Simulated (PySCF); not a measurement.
Species: C₂H₇OSSi (doublet state).
Z-matrix (Å and degrees, GFN2-xTB geometry), rows numbered from 1:
```
Si
O   1  1.6362
C   2  1.3890  1  130.33
C   3  1.5211  2  109.75  1   156.31
S   4  1.8245  3  111.23  2   -67.08
H   1  1.4582  2  111.76  3    58.12
H   1  1.4476  2   98.54  3  -175.40
H   3  1.0975  2  110.73  1    35.08
H   3  1.0995  2  109.45  1   -84.04
H   4  1.0883  3  110.70  2   175.22
H   4  1.0900  3  110.51  2    53.17
H   5  1.3301  4   94.85  3    54.11
```

The hyperfine couplings belong to this conformer and change with its torsions.

As a line formula: `[SiH2]OCCS` [radical].

Computed with PySCF, UKS B3LYP, pcH-1 on C H O S Si, non-relativistic, mean-field spin-orbit, GIAO. The structure is a single GFN2-xTB conformer in the gas phase; no vibrational or solvent corrections. Couplings are sensitive to structure, and on GFN2-xTB geometries they can be far from those on DFT ones, by a factor of two or more for some ions and for spin on atoms past the first row. The SCF solution wasn't tested for stability.

Give the principal g shifts and their parts.

| Δg (ppm) | 1 | 2 | 3 |
| --- | --- | --- | --- |
| relativistic mass correction | -149 | -149 | -149 |
| gauge correction | 50 | 13 | 52 |
| orbital Zeeman/spin–orbit | -689 | -65 | 2171 |
| total | -789 | -201 | 2074 |

So g = 2.00153, 2.00212, 2.00439 and g_iso = 2.00268; the tensor is rhombic: the two nearest values differ by 21 % of g3 − g1. 

What are the electron Larmor frequencies g μB B/h along the three axes at 340 mT?

9.5247, 9.5275, 9.5384 GHz for g1, g2 and g3, a range of 13.6 MHz.

What effective moment and Curie constant follow for a powder?

With the mean of g² = 4.0107 and S(S+1) = 0.75: μ_eff = √(⟨g²⟩S(S+1)) = 1.734 μB and χT = 0.12505·⟨g²⟩·S(S+1) = 0.376 cm³ K/mol (cgs; spin-Hamiltonian part alone).

In a frozen sample, at which fields do the three g values resonate at 9.5, 34, 94 and 263 GHz (hyperfine left aside), and which band first spreads them over more than twice a line width of 0.3 mT?

```json
{"band": "X", "GHz": "9.5", "B(g3) mT": "338.63", "B(g2) mT": "339.02", "B(g1) mT": "339.12", "spread mT": "0.48"}
{"band": "Q", "GHz": "34.0", "B(g3) mT": "1211.95", "B(g2) mT": "1213.33", "B(g1) mT": "1213.68", "spread mT": "1.73"}
{"band": "W", "GHz": "94.0", "B(g3) mT": "3350.68", "B(g2) mT": "3354.49", "B(g1) mT": "3355.48", "spread mT": "4.79"}
{"band": "J", "GHz": "263.0", "B(g3) mT": "9374.79", "B(g2) mT": "9385.44", "B(g1) mT": "9388.19", "spread mT": "13.41"}
```

The spread grows in proportion to the frequency. Q band is the first where it exceeds 0.6 mT.

The largest Mulliken spin populations are on Si1 (+0.85) and O2 (+0.07). Si1 is the only atom above +0.15. The angles at Si1 add up to 329.7°, so it is pyramidal.

The HOMO–LUMO gaps are 5.54 eV among the α and 3.95 eV among the β orbitals.

Timing: the PySCF run behind this (12 atoms in its input) took 40 s of wall time on one thread of Arm Neoverse V1, with a peak memory of 0.79 GiB. The host was shared with other jobs.
